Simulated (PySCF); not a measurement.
PBE against PBE0 for molecules with a metal or metalloid centre: HOMO–LUMO gap of the Kohn–Sham levels.

Values in eV, from PySCF. Where two bases are given, the first is that of PBE. PBE0 is a level with its own limits.

```csv
system,basis,PBE,PBE0,PBE − PBE0
Sn(Me)(Vi)(NH2)2 singlet,def2-TZVP,4.19,6.52,-2.33
B(F)(Me)(Et) singlet,def2-TZVP,5.94,8.45,-2.51
C[SiH](C)SB(O)O singlet,def2-TZVP,5.73,7.81,-2.08
B(OH)(OMe)(OSiH3) singlet,def2-TZVP,6.33,8.76,-2.43
In(Me)2(Vi) singlet,def2-TZVP,3.90,5.86,-1.96
OB(O)[CH2][GeH3] singlet,def2-TZVP,6.56,8.75,-2.20
Zn(SeH)(OSiH3) singlet,def2-TZVP,3.95,5.96,-2.00
Sn(H)(OH)2(NH2) singlet,def2-TZVP,4.67,7.10,-2.43
In(H)(Et)(Vi) singlet,def2-TZVP,3.51,5.40,-1.90
Al(Cl)(Et)(Vi) singlet,def2-TZVP,4.12,6.24,-2.13
C[SiH2][SiH2][Si](O)(O)O singlet,def2-SVP,5.78,7.85,-2.06
Sn(Me)2(OEt)(NH2) singlet,def2-SVP,4.53,7.02,-2.48
O=CCCO[SiH3] singlet,def2-TZVP,4.00,6.82,-2.82
C[SiH2]C#N singlet,def2-TZVP,6.54,8.80,-2.26
C[Si](C)(C)c1ccc([SiH3])s1 singlet,def2-SVP,4.18,6.01,-1.83
C#C[SiH2]c1ccco1 singlet,def2-TZVP,4.41,6.29,-1.89
Fc1ccccc1[Si](F)(F)F singlet,def2-TZVP,4.43,6.34,-1.91
OB(O)c1ccccc1 singlet,def2-TZVP,4.68,6.54,-1.86
COC[SiH2][SeH] singlet,def2-TZVP,4.82,6.81,-1.99
[CH3][Ga]([CH3])[CH3] singlet,def2-TZVP,4.69,6.70,-2.01
CC(C)C[SiH2]O singlet,def2-SVP,6.43,8.78,-2.35
C/C=C\[SiH3] singlet,def2-TZVP,5.11,7.19,-2.08
c1c[se]c(-c2ccc[se]2)c1 singlet,def2-TZVP,2.69,4.26,-1.57
CCC[SiH2]N singlet,def2-TZVP,5.64,7.89,-2.25
```

Problem. What do these rows say about the size and sign of the difference from PBE0?

Solution. The mean difference from PBE0 is -2.14 eV (median -2.08) and the mean absolute one 2.14 eV (median 2.08); PBE lies above in 0 and below in 24 of 24 cases. It is closest for c1c[se]c(-c2ccc[se]2)c1 singlet (-1.57), C[Si](C)(C)c1ccc([SiH3])s1 singlet (-1.83), OB(O)c1ccccc1 singlet (-1.86) and furthest off for O=CCCO[SiH3] singlet (-2.82), B(F)(Me)(Et) singlet (-2.51), Sn(Me)2(OEt)(NH2) singlet (-2.48).
